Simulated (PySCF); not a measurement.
## Bi(III) with different ligands

Computed with PySCF 2.14.0, PBE0, def2-SVP on the ligands, density fitting, scalar-relativistic core potentials, no spin-orbit coupling, vacuum. The metal has def2-SVP with ECP60. Each complex is relaxed within the symmetry of a template of the same shape. Distances are means of the shortest metal–ligand contacts, charges and spins Mulliken's; removal energies are rigid, with the ligand's formal charge and no counterpoise, so too large; for an anion taken off a cation in vacuum most of it is the attraction of opposite charges, and multiply charged cations can part far more cheaply with an electron moved from ligand to metal. Ligands: NCS thiocyanate bound by N.

| complex | point group | M–first ligand (Å) | charge on M (e) | HOMO–LUMO gap (eV) | removal of one first-named ligand (eV) | strongest infrared band, degenerate modes summed (cm⁻¹) | unstable modes (below −25 cm⁻¹) |
| --- | --- | --- | --- | --- | --- | --- | --- |
| [BiBr2]+ | C2v | 2.522 | 1.09 | 3.75 | 14.66 | 262 | 0 |
| [Bi(BH4)2]+ | C2 | 2.046 | 0.89 | 5.35 | 14.65 | 1965 | 0 |
| [BiCl2]+ | C2v | 2.383 | 1.21 | 4.35 | 15.68 | 389 | 0 |
| [Bi(NCS)2]+ | C2v | 2.068 | 1.31 | 2.56 | 13.11 | – | 1 (soft) |
| [Bi(CN)2]+ | C2v | 2.171 | 1.36 | 3.86 | 15.22 | 2281 | 0 |

Q: A further member has point group C2, M–first ligand (Å) 2.014, charge on M (e) 1.40, HOMO–LUMO gap (eV) 4.26, removal of one first-named ligand (eV) 17.07, unstable modes (below −25 cm⁻¹) 1 (soft). Which complex is it?

A: [Bi(OCH3)2]+. The answer isn't unique; the calculation gave this one.

Members with unstable modes aren't minima as they stand: saddle points kept by symmetry or, where the modes are soft, flat surfaces and noise. Moved off a saddle point of the template and relaxed again: [Bi(OCH3)2]+. One start shape was tried for each, so a minimum needn't be the lowest isomer.

Timing: 24 timed runs behind this (inputs of 3 to 11 atoms) took 0.3 s to 3 min of wall time each (median 14 s), on 2 threads of various AMD EPYC and Arm Neoverse processors. The hosts were shared with other jobs, which can slow a run.
